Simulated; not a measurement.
Species: Np34+. Configuration: [Kr] 4d10 4f13.

Method: scalar-relativistic Kohn-Sham, LDA (Slater exchange, Perdew-Wang correlation), spin-unpolarised, spherical densities, point nucleus; computed with a radial shooting solver on a logarithmic mesh with Libxc functionals.

Energy parts (eV):
| part | energy |
|---|---|
| total | -767009.30 |
| kinetic | 909618.60 |
| electron-nucleus | -1882578.77 |
| Hartree | 217502.63 |
| exchange-correlation | -11551.76 |

Orbitals (lengths in bohr, moments of r in powers of bohr; <r^-3> diverges for s and p1/2):
orbital,occ.,eigenvalue (eV),<r^-3>,<1/r>,<r^4>,<r>
1s,2,-120245.3,-,125.4,1.844e-07,0.01342
2s,2,-23456.31,-,29.56,0.00002510,0.05634
2p,6,-19594.30,49800,24.49,0.00002312,0.05268
3s,2,-6726.005,-,10.90,0.0008794,0.1452
3p,6,-5656.155,12190,9.479,0.001055,0.1496
3d,10,-4750.231,1343,8.789,0.0008111,0.1360
4s,2,-2467.118,-,4.825,0.01676,0.3106
4p,6,-2111.261,3356,4.252,0.02270,0.3330
4d,10,-1763.018,344.3,3.876,0.02673,0.3412
4f,13,-1401.078,80.15,3.575,0.02553,0.3279
5s,0,-1224.838,-,2.460,0.1962,0.5853
5p,0,-1088.645,1159,2.224,0.2662,0.6299
5d,0,-945.4437,119.6,2.037,0.3486,0.6688
5f,0,-800.0664,27.34,1.857,0.4408,0.7001

The highest occupied level is 4f at -1401.1 eV. The density falls to 0.001 e/bohr^3 at r = 1.07 bohr. For comparison, the ionisation energy in NIST's Atomic Spectra Database is 1360 eV (theoretical). In exact Kohn-Sham theory the highest level is minus the ionisation energy; the functional's error, spin-orbit coupling or QED terms that a run lacks, the filling of open shells and the uncertainty of a tabulated value can all part the two. Summed over all electrons, <r^2> = 4.365 bohr^2, which gives a Langevin (diamagnetic) susceptibility term of -3.46 x 10^-6 cm^3/mol.

Beside tabulated values, note that spin-unpolarised runs miss the spin-polarisation part of the exchange energy of open shells, and scalar-relativistic runs lack spin-orbit coupling.

Timing: the run behind this took 0.12 s on one thread (processor not recorded).
